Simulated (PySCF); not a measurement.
# Telling isomers of C6H12SSi2 apart by NMR

PySCF calculation with PBE0-D3(BJ)/def2-SVP geometry and σ from GIAO-PBE0/pcSseg-1; relativity neglected, rapidly exchanging positions averaged, a single conformation, in vacuum.

Scale: TMS for 1H and 13C (reference shieldings calculated alike). Where no couplings were computed, multiplicities follow the n + 1 count of equivalent neighbours, and m marks all less simple cases (inequivalent or close neighbours, rings, F or P nearby). Shifts are as computed. Against solution values, carbons near 30 ppm lie about +2 ppm off and those near 130 ppm about +5 ppm. Of 1313 compounds with measured shifts, 239 miss one by over three times the rms of a fit or turn the order of signals round; such compounds aren't used in these exercises.

(1) Tabulate the signals of `C=C(C)CC#C[SiH2]S[SiH3]`, `C#C[Si@@H](S[SiH3])C1CCC1`, `C=C(C)[Si@@H](C#C[SiH3])SC` and their relative energies.

(2) What is the quickest way to tell C=C(C)CC#C[SiH2]S[SiH3] from C#C[Si@@H](S[SiH3])C1CCC1?

(3) What is the quickest way to tell C#C[Si@@H](S[SiH3])C1CCC1 from C=C(C)[Si@@H](C#C[SiH3])SC?

(4) What is the quickest way to tell C=C(C)CC#C[SiH2]S[SiH3] from C=C(C)[Si@@H](C#C[SiH3])SC?

Results:

(1) 
```tsv
SMILES	carbon types	δC	δH	E rel. (kcal/mol)
C=C(C)CC#C[SiH2]S[SiH3]	3×C 2×CH2 1×CH3	149.8, 122.0, 121.9, 83.4, 32.3, 23.7	5.13 (m, 1H), 5.13 (m, 1H), 4.95 (s, 2H), 4.58 (s, 3H), 2.96 (s, 2H), 2.01 (s, 3H)	0.0
C#C[Si@@H](S[SiH3])C1CCC1	1×C 2×CH 3×CH2	106.3, 86.0, 24.2, 23.8, 23.1, 22.2	4.96 (m, 1H), 4.68 (s, 3H), 2.50 (d, 1H), 2.45 (m, 1H), 2.43 (m, 1H), 2.06 (m, 1H), 1.86 (m, 1H), 1.82 (m, 1H), 1.80 (m, 1H), 1.75 (m, 1H)	3.0
C=C(C)[Si@@H](C#C[SiH3])SC	3×C 1×CH2 2×CH3	146.6, 141.4, 118.3, 114.1, 23.3, 12.3	6.18 (m, 1H), 6.17 (m, 1H), 5.03 (s, 1H), 4.21 (s, 3H), 1.95 (s, 3H), 1.88 (s, 3H)	8.0
```

Energies are electronic energies at PBE0/pcSseg-1 on these geometries, without zero-point or thermal terms, each for the one conformer computed, which needn't be the lowest.

(2) Both give the same number of carbon signals, but DEPT or the intensities differ. The first has a fully substituted alkene carbon (C) at 149.8 ppm, the second a terminal alkyne carbon (CH) at 106.3 ppm.

(3) Both give the same number of carbon signals, but DEPT or the intensities differ. The first has a terminal alkyne carbon (CH) at 106.3 ppm, the second a terminal =CH2 carbon at 141.4 ppm. Their most deshielded carbons lie at 106.3 and 146.6 ppm. In the proton spectra the most deshielded non-exchanging signals are 4.96 (m, 1H) and 6.18 (m, 1H).

(4) Both give the same number of carbon signals, but DEPT or the intensities differ. The first has an allylic sp3 CH2 at 32.3 ppm, the second a terminal =CH2 carbon at 141.4 ppm. Their most deshielded carbons lie at 149.8 and 146.6 ppm. In the proton spectra the most deshielded non-exchanging signals are 5.13 (m, 1H) and 6.18 (m, 1H).

Cost: 3 timed runs behind this (PBE0/pcSseg-1 NMR shielding; inputs of 21 atoms) took 50 to 99 s of wall time each, on one thread of Arm Neoverse N1 or Arm Neoverse V2. The hosts were shared with other jobs, which can slow a run.
